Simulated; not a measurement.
Saddle point of CH₆AlClO, closed shell (CH₄AlClO ([CH3][Al]([OH])[Cl]) + H₂ → CH₄AlCl ([CH3][AlH][Cl]) + H₂O (still joined by a long Al–O bond); bonds formed: Al1–H6, O2–H5; bonds broken: H5–H6; bonds weakened to dative contacts: Al1–O2), PBE0-D4/def2-TZVP structure:

| atom | x (Å) | y (Å) | z (Å) |
| --- | --- | --- | --- |
| Al1 | 0.1725 | -0.0181 | 0.4428 |
| O2 | 1.3591 | 1.0876 | -0.4524 |
| C3 | -1.1048 | -1.0182 | -0.6044 |
| Cl4 | 1.1478 | -0.8634 | 2.1181 |
| H5 | 0.5641 | 1.7154 | 0.2372 |
| H6 | -0.3143 | 1.6291 | 0.8460 |
| H7 | 2.2653 | 1.1535 | -0.1354 |
| H8 | -1.9454 | -1.3544 | 0.0087 |
| H9 | -1.5055 | -0.4210 | -1.4275 |
| H10 | -0.6391 | -1.9108 | -1.0330 |

Energies are electronic, without zero-point energy. Barriers and step energies count from the start structure reached by relaxing down the imaginary mode; all methods use the PBE0-D4 structures, on which another method's saddle can fall below an end. Basis: def2-TZVPP, with def2-QZVPP for the basis limit; cores frozen in the correlated methods. B3LYP uses VWN-RPA correlation. Extrapolation: Hartree–Fock as exp(−7.88 √X), correlation as X^−2.97.

| method | barrier (kJ/mol) | step energy (kJ/mol) |
| --- | --- | --- |
| SPW92 | 58.0 | 20.7 |
| PBE-D4 | 85.6 | 36.1 |
| BLYP-D4 | 102.7 | 46.9 |
| r2SCAN-D4 | 92.3 | 37.9 |
| B97M-V | 95.3 | 24.8 |
| PBE0-D4 | 92.7 | 29.4 |
| B3LYP-D4 | ? | 40.2 |
| r2SCAN0-D4 | 98.2 | 32.5 |
| BHLYP-D4 | 115.3 | 33.1 |
| CAM-B3LYP-D4 | 104.6 | 35.3 |
| wB97X-V | ? | 32.5 |
| wB97M-V | 107.2 | 34.1 |
| B2PLYP | 109.3 | 40.4 |
| PBE-QIDH | ? | 30.3 |
| RPA on PBE | 108.9 | 35.2 |
| HF | 143.3 | 29.2 |
| MP2 | 110.6 | 41.2 |
| CCSD | 115.4 | 33.6 |
| CCSD(T) | 110.5 | 35.2 |

Q: Fill in the withheld barriers. (To be estimated.)

A: By the calculation: PBE-QIDH 101.9; wB97X-V 105.5; B3LYP-D4 106.1 kJ/mol. Each is the energy of the saddle less that of the start structure, by the same method.

For comparison, the barrier by CCSD(T) at an estimated basis limit (MP2 extrapolated from triple and quadruple zeta, plus CCSD(T) − MP2 in triple zeta) is 111.5 kJ/mol.

The T1 diagnostic stays at or below 0.011.

Labels in which every atom is bracketed show which atoms are joined, not bond orders.

For scale, one of the runs: CCSD(T)/def2-TZVPP, 230 basis functions, launched by `dft run in.yaml --threads 4 --pin off --events-out ev --progress --plain --max-ram 9574MiB`. Hardware: 4 CPU threads of an Arm Neoverse V1, shared host. Wall time 69 s; peak host memory 3.8 GiB.
